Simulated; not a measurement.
The numbers below are computed, except where a source is named.
Pa LXXI, configuration [Ar] 3d3. Level of theory: Dirac Kohn-Sham, PBE, spin-unpolarised, spherical densities, point nucleus; open shells fill j = l - 1/2 first (a radial shooting solver on a logarithmic mesh with Libxc functionals).

Radial electron density D(r) = 4 pi r^2 rho(r):

```
   r/bohr * D(r) (the largest magnitude, 164, reaches the edge; | marks zero)
0.0009887 |      *
 0.001106 |       *
 0.001247 |         *
 0.001406 |          *
 0.001572 |            *
 0.001773 |              *
 0.001983 |                *
 0.002236 |                  *
 0.002501 |                     *
  0.00282 |                        *
 0.003179 |                           *
 0.003556 |                             *
 0.004009 |                                 *
 0.004485 |                                   *
 0.005056 |                                      *
 0.005656 |                                         *
 0.006377 |                                           *
  0.00719 |                                             *
 0.008042 |                                             *
 0.009067 |                                              *
  0.01014 |                                             *
  0.01143 |                                            *
  0.01279 |                                           *
  0.01442 |                                         *
  0.01626 |                                        *
  0.01819 |                                        *
   0.0205 |                                        *
  0.02293 |                                         *
  0.02586 |                                            *
  0.02892 |                                               *
  0.03261 |                                                   *
  0.03677 |                                                     *
  0.04113 |                                                      *
  0.04637 |                                                    *
  0.05186 |                                                 *
  0.05848 |                                           *
  0.06541 |                                    *
  0.07375 |                               *
  0.08315 |                            *
    0.093 |                            *
   0.1049 |                             *
   0.1173 |                               *
   0.1322 |                               *
   0.1479 |                            *
   0.1668 |                      *
    0.188 |               *
   0.2103 |         *
   0.2371 |    *
   0.2652 | *
   0.2991 |*
   0.3345 *
   0.3771 *
   0.4252 *
   0.4756 *
   0.5363 *
```

D(r) has 3 maxima, at r = 0.00899, 0.0405, 0.123 bohr, and minima at 0.0186, 0.0886 bohr, inside which lie 2.08, 10.98 electrons.

The calculation behind this took 0.12 s (wall time) on one thread (processor not recorded).
